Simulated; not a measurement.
Geometry (Å), basis aug-cc-pVDZ:
```xyz
3

B     -0.21756    -0.02968    -0.05444
H      0.43587    -0.51872     0.89116
H      0.65193     0.66713    -0.61899
```

Output of a run of the program:

```
WARN dft: RAYON_NUM_THREADS=1 ignored (pool sized by the plan → 1); use --threads N
Functional definition: HF
integrals: 0.01 GiB planned
398 factors; integrals over basis functions are off by at most 7.0e-4 eV
mean field: 0.06 GiB planned
mean field evaluation 1: about -698.6750 eV, gradient 1.2e1 eV
mean field evaluation 2: about -698.6747 eV, gradient 1.2e1 eV
mean field evaluation 4: about -699.6804 eV, gradient 1.5e0 eV
mean field evaluation 8: about -699.7249 eV, gradient 6.2e-3 eV
mean field evaluation 16: about -699.7246 eV, gradient 1.8e-1 eV
mean field evaluation 32: about -695.8475 eV, gradient 6.2e0 eV
mean field evaluation 64: about -683.0249 eV, gradient 2.8e0 eV
mean field evaluation 96: about -679.8454 eV, gradient 3.8e0 eV
mean field -699.72490499 eV, -25.7144159677 hartree, gradient 2.8e-6 eV, S^2 0.000000; 4 other end points of the search recorded, 0 dependent functions left out; unrestricted orbitals would lower it
determinant -699.72490499 eV, -25.7144159677 hartree, with singles and doubles -703.31468770 eV, -25.8463380491 hartree
determinant -696.51312849 eV, -25.5963853583 hartree, with singles and doubles -700.18308363 eV, -25.7312537224 hartree
1 core orbitals not correlated
reference -699.72490499 eV, -25.7144159677 hartree; 3, 3 occupied and 37, 37 virtual orbitals, 398 factors
densities: 0.07 GiB planned
second order -2.84987528 eV of doubles, -0.00000000 eV of singles
coupled cluster: 0.07 GiB planned
cycle   1  -3.55223299 eV  change   -8.7e-2 eV  update   2.0e-2
cycle   2  -3.55551748 eV  change   -3.3e-3 eV  update   5.7e-3
cycle   3  -3.55677627 eV  change   -1.3e-3 eV  update   2.7e-3
cycle   4  -3.55775092 eV  change   -9.7e-4 eV  update   9.6e-4
cycle   5  -3.55798198 eV  change   -2.3e-4 eV  update   3.1e-4
cycle   6  -3.55804972 eV  change   -6.8e-5 eV  update   1.4e-4
cycle   7  -3.55806721 eV  change   -1.7e-5 eV  update   5.9e-5
cycle   8  -3.55807725 eV  change   -1.0e-5 eV  update   2.6e-5
cycle   9  -3.55808085 eV  change   -3.6e-6 eV  update   1.2e-5
cycle  10  -3.55808295 eV  change   -2.1e-6 eV  update   5.6e-6
cycle  11  -3.55808443 eV  change   -1.5e-6 eV  update   2.1e-6
cycle  12  -3.55808495 eV  change   -5.1e-7 eV  update   8.7e-7
perturbative correction -0.10825140 eV, -0.0039781656 hartree
the calculation of the forces begins
Total energy: -703.39124133 eV, -25.8491513433 hartree
Atom 0 at    -0.217562    -0.029682    -0.054435 Å, force    -0.080341    -0.010961    -0.020102 eV/Å
Atom 1 at     0.435874    -0.518724     0.891163 Å, force     0.006796    -0.177698     0.243322 eV/Å
Atom 2 at     0.651934     0.667135    -0.618987 Å, force     0.073545     0.188659    -0.223221 eV/Å
Dipole moment:     0.696616     0.095040     0.174297 e Å
```

Write an input that produces this run.

One answer among several that fit: 
Input:
```yaml
crystal:
  periodic: [false, false, false]
  atoms:
    - {symbol: B, position_ang: [-0.21756151, -0.02968215, -0.05443514]}
    - {symbol: H, position_ang: [0.43587359, -0.51872381, 0.89116301]}
    - {symbol: H, position_ang: [0.65193396, 0.66713454, -0.61898733]}
basis:
  gaussian:
    orbitals: aug-cc-pVDZ
total_charge: -1
magnetization: {spin_polarized: false}
correlation: {method: ccsd_t, electrons: outside_noble_gas}
output: {forces: true}
```
